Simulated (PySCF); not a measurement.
Species: C4H10Ge2.
SMILES: `CC#[C][GeH2][CH2][GeH3]`

Torsions of this conformer, `[CH3:1][C:2]#[C:3][GeH2:4][CH2:5][GeH3:6]`: C3–Ge4–C5–Ge6 -60°.

The closed-shell ground state was solved at several levels (PySCF, density fitting, gas phase). One conformer (not necessarily the lowest) at the PBE0-D3(BJ)/def2-SVP geometry, without solvent, vibrations or thermal averaging. The calculation is non-relativistic and has no spin–orbit coupling, an omission that weighs most on germanium.

| level | basis functions | HOMO (eV) | LUMO (eV) | gap (eV) | dipole (D) |
| --- | --- | --- | --- | --- | --- |
| CAM-B3LYP/def2-SVPD | 236 | -8.82 | 0.86 | 9.68 | 0.95 |
| CAM-B3LYP/pcSseg-1 | 200 | -8.81 | 1.38 | 10.19 | 0.94 |
| B3LYP/pcJ-1 (pcSseg-1 on Ge) | 290 | -7.26 | 0.12 | 7.38 | 0.98 |

Question: What might PBE0/pcSseg-1 (200 basis functions) give for the same quantities?

Answer: HOMO -7.51 eV, LUMO 0.31 eV, gap 7.82 eV, dipole 1.00 D.

Question: Over all these levels, which gives the widest orbital gap and which the narrowest?

Answer: CAM-B3LYP/pcSseg-1 (range-separated hybrid) has the widest, 10.19 eV, and B3LYP/pcJ-1 (pcSseg-1 on Ge) (global hybrid, 20 % exact exchange) the narrowest, 7.38 eV. Functional and basis both differ between the two, so the spread mixes both effects.

Question: How far do the dipole and the HOMO energy spread over the levels?

Answer: The dipole runs from 0.94 to 1.00 D (mean 0.97 D) and the HOMO from -8.82 to -7.26 eV.

Run times: 4 timed runs behind this (inputs of 16 atoms) took 35 s to 6.4 min of wall time each, on one thread of Arm Neoverse V1. Of these: PBE0/pcSseg-1 NMR shielding, 35 s; CAM-B3LYP/pcSseg-1 NMR shielding, 45 s; TDDFT CAM-B3LYP/def2-SVPD, 6.4 min. This isn't a like-for-like benchmark. The hosts were shared with other jobs, which can slow a run.
